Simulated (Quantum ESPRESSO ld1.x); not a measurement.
Species: Fr58+. Configuration: [Ar] 3d10 4s1.

Calculated with ld1.x of Quantum ESPRESSO 7.5: non-relativistic Kohn-Sham, LDA (Slater exchange, VWN5 correlation), spin-unpolarised, spherical densities, point nucleus; relativity is left out, which matters for an element this heavy.

Energy parts (hartree):
part                       energy
total                 -19731.8188
kinetic                19728.7987
electron-nucleus      -42448.9456
Hartree                 3244.9909
exchange-correlation    -256.6628

Orbitals (lengths in bohr, moments of r in powers of bohr; <r^-3> diverges for s and p1/2):
orbital,occ.,eigenvalue (hartree),<r^-3>,<1/r>,<r^2>
1s,2,-3408.5734,-,86.41,0.0004042
2s,2,-684.3664,-,20.49,0.006202
2p,6,-665.6837,23720,20.53,0.004556
3s,2,-253.1992,-,8.229,0.03601
3p,6,-244.5417,5591,8.188,0.03276
3d,10,-228.7479,1011,8.108,0.02468
4s,1,-130.2660,-,4.296,0.1289
4p,0,-126.4142,2012,4.255,0.1253
5s,0,-79.4302,-,2.650,0.3394

The highest occupied level is 4s at -3544.7 eV. Virial ratio -V/T = 2.00015. The density falls to 0.001 e/bohr^3 at r = 0.77 bohr. For comparison, the ionisation energy in NIST's Atomic Spectra Database is 3907 eV (semi-empirical). In exact Kohn-Sham theory the highest level is minus the ionisation energy, but local and semilocal functionals leave it too shallow, through self-interaction and a potential that decays too fast; potentials with the right tail come closer. Summed over all electrons, <r^2> = 0.6848 bohr^2, which gives a Langevin (diamagnetic) susceptibility term of -0.542 x 10^-6 cm^3/mol.

Beside tabulated values, note that spin-unpolarised runs miss the spin-polarisation part of the exchange energy of open shells.

The run behind this needed 1.1 s on one thread (processor not recorded).
